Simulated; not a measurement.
`FC(F)[SiH2][SiH3]` and `N=CC(F)F` differ in one atom or group.

PBE0-D4/def2-TZVP geometries, multiplicity 1. Each molecule was computed in one conformer, which needn't be the lowest.

```tsv
property	`FC(F)[SiH2][SiH3]`
HOMO energy (PBE/def2-TZVPP) / eV	-7.02
HOMO energy (B3LYP/def2-TZVPP) / eV	-8.21
LUMO energy (PBE/def2-TZVPP) / eV	-1.06
LUMO energy (ωB97M-V/def2-TZVPP) / eV	1.50
LUMO energy (B3LYP/def2-TZVPP) / eV	-0.41
HOMO energy (ωB97M-V/def2-TZVPP) / eV	-10.52
```

Problem. What does the change do to each property? (Estimate.)

Solution. The calculation gave: 
```tsv
property	`N=CC(F)F`	shift
HOMO energy (PBE/def2-TZVPP) / eV	-6.84	0.18
HOMO energy (B3LYP/def2-TZVPP) / eV	-8.23	-0.02
LUMO energy (PBE/def2-TZVPP) / eV	-2.27	-1.21
LUMO energy (ωB97M-V/def2-TZVPP) / eV	1.22	-0.28
LUMO energy (B3LYP/def2-TZVPP) / eV	-1.40	-0.99
HOMO energy (ωB97M-V/def2-TZVPP) / eV	-10.86	-0.34
```

B3LYP here is the variant with VWN-RPA as its local correlation; programs differ in this.

Positive LUMOs are unbound, so they and the gaps depend on the basis.

Wall-clock times of runs on species here (8 to 11 atoms): PBE0-D4/def2-TZVPP single point (2 runs), 2.6 to 3.4 s each on 2 to 4 threads; PBE0-D4/def2-TZVP vibrational analysis, 95 s on 2 threads. They ran on Arm Neoverse V1 or Arm Neoverse V2. The hosts were shared, so the times are rough. The program was a development build.
